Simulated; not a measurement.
Computed with an electronic-structure code on PBE0-D4/def2-TZVP structures; ΔE is electronic, products minus reactants. CBS: MP2 limit from def2 TZ/QZ plus the TZ coupled-cluster correction, frozen cores. Functionals use def2-TZVPP. B3LYP here is the variant with VWN-RPA as its local correlation; programs differ in this. Each species was taken in one conformer, which may not be the lowest.

Reaction (cleavage of the B–Si bond): `B[SiH]1[C@@H](F)[C@@H]1F` + `CB[SiH2]S` → `BS[SiH2]BC` + `F[C@H]1[SiH2][C@@H]1F`

`B[SiH]1[C@@H](F)[C@@H]1F`:

Cartesian coordinates in Å:
```
B 2.046 -0.298 -0.468
Si 0.508 0.663 0.277
C -1.233 0.359 -0.457
F -1.500 -0.223 -1.662
C -0.964 -0.501 0.703
F -1.759 -0.384 1.804
H 1.842 -1.358 -0.976
H 3.161 0.126 -0.431
H 0.539 1.957 0.995
H -1.898 1.197 -0.251
H -0.740 -1.539 0.465
```

`CB[SiH2]S`:

Z-matrix (Å, degrees):
```
C
B 1 1.547
H 1 1.092 2 114.7
H 1 1.106 2 102.9 3 -113.9
H 1 1.091 2 116.2 3 130.8
Si 2 2.016 1 124.3 3 -153.4
H 2 1.201 1 119.2 3 30.3
S 6 2.149 2 108.6 1 1.6
H 6 1.492 2 110.1 1 122.4
H 6 1.492 2 111.0 1 -119.7
H 8 1.343 6 95.9 2 179.7
```

`BS[SiH2]BC`:

```xyz
13

B     0.903   -2.089   -0.785
S    -0.794   -2.191   -0.285
Si   -0.896   -0.572    1.172
B    -0.856    1.018   -0.055
C     0.417    1.844   -0.366
H     1.265   -2.867   -1.614
H     1.650   -1.288   -0.311
H    -2.173   -0.779    1.906
H     0.235   -0.726    2.124
H    -1.889    1.300   -0.598
H     0.459    2.246   -1.380
H     0.309    2.724    0.294
H     1.369    1.381   -0.102
```

`F[C@H]1[SiH2][C@@H]1F`:

```xyz
9

F    -1.743    1.187   -0.127
C    -0.911    0.103   -0.135
Si    0.821   -0.092   -0.835
C     0.144   -0.016    0.915
F     0.036   -0.994    1.863
H    -1.471   -0.826   -0.267
H     1.071   -1.361   -1.548
H     1.663    1.054   -1.233
H     0.390    0.948    1.366
```

```json
{"level": "PBE-D4", "ΔE (kJ/mol)": "-83.1", "difference from CCSD(T)/CBS": "9.7"}
{"level": "r2SCAN-D4", "ΔE (kJ/mol)": "-85.8", "difference from CCSD(T)/CBS": "7.0"}
{"level": "PBE0-D4", "ΔE (kJ/mol)": "-88.0", "difference from CCSD(T)/CBS": "4.8"}
{"level": "B3LYP-D4", "ΔE (kJ/mol)": "-89.4", "difference from CCSD(T)/CBS": "3.4"}
{"level": "ωB97X-V", "ΔE (kJ/mol)": "-91.7", "difference from CCSD(T)/CBS": "1.1"}
{"level": "ωB97M-V", "ΔE (kJ/mol)": "-94.5", "difference from CCSD(T)/CBS": "-1.7"}
{"level": "B2PLYP", "ΔE (kJ/mol)": "-92.5", "difference from CCSD(T)/CBS": "0.3"}
{"level": "PBE", "ΔE (kJ/mol)": "-81.5", "difference from CCSD(T)/CBS": "11.3"}
{"level": "r2SCAN", "ΔE (kJ/mol)": "-85.3", "difference from CCSD(T)/CBS": "7.5"}
{"level": "PBE0", "ΔE (kJ/mol)": "-86.6", "difference from CCSD(T)/CBS": "6.2"}
{"level": "B3LYP", "ΔE (kJ/mol)": "-86.9", "difference from CCSD(T)/CBS": "5.9"}
{"level": "HF/def2-TZVPP", "ΔE (kJ/mol)": "-93.6", "difference from CCSD(T)/CBS": "-0.8"}
{"level": "MP2/def2-TZVPP", "ΔE (kJ/mol)": "-101.1", "difference from CCSD(T)/CBS": "-8.3"}
{"level": "SCS-MP2/def2-TZVPP", "ΔE (kJ/mol)": "-98.8", "difference from CCSD(T)/CBS": "-6.0"}
{"level": "CCSD/def2-TZVPP", "ΔE (kJ/mol)": "-91.6", "difference from CCSD(T)/CBS": "1.2"}
{"level": "CCSD(T)/def2-TZVPP", "ΔE (kJ/mol)": "-92.1", "difference from CCSD(T)/CBS": "0.7"}
{"level": "HF/def2-QZVPP", "ΔE (kJ/mol)": "-94.0", "difference from CCSD(T)/CBS": "-1.2"}
{"level": "MP2/def2-QZVPP", "ΔE (kJ/mol)": "-101.7", "difference from CCSD(T)/CBS": "-8.9"}
{"level": "SCS-MP2/def2-QZVPP", "ΔE (kJ/mol)": "-99.4", "difference from CCSD(T)/CBS": "-6.6"}
{"level": "HF/CBS(def2)", "ΔE (kJ/mol)": "-94.0", "difference from CCSD(T)/CBS": "-1.2"}
{"level": "MP2/CBS(def2)", "ΔE (kJ/mol)": "-101.9", "difference from CCSD(T)/CBS": "-9.1"}
{"level": "CCSD/CBS(def2)", "ΔE (kJ/mol)": "-92.4", "difference from CCSD(T)/CBS": "0.4"}
{"level": "CCSD(T)/CBS", "ΔE (kJ/mol)": "-92.8", "difference from CCSD(T)/CBS": "0"}
```

Largest T1 diagnostic among the species: 0.016.

From PBE to PBE0 (25 % exact exchange), in def2-TZVPP and without D4, ΔE moves by −5.1 kJ/mol.

CCSD(T)/CBS has its own doubt, a few kJ/mol and more with outer-core shells, so smaller differences from it don't rank the levels.

Wall times of runs on species here (9 to 13 atoms): PBE-D4/def2-TZVPP single point (4 runs), 2.5 to 5.5 s each; B3LYP-D4/def2-TZVPP single point (4 runs), 4.2 to 11 s each; wB97X-V/def2-TZVPP single point (4 runs), 7.5 to 17 s each; wB97M-V/def2-TZVPP single point (4 runs), 11 to 24 s each; PBE0-D4/def2-TZVP relaxation (4 runs), 29 s to 2 min each; CCSD(T)/def2-TZVPP single point (4 runs), 3.4 to 6 min each. They ran on 2 to 4 threads of various Arm Neoverse processors. The hosts were shared with other jobs. The program was a development build.
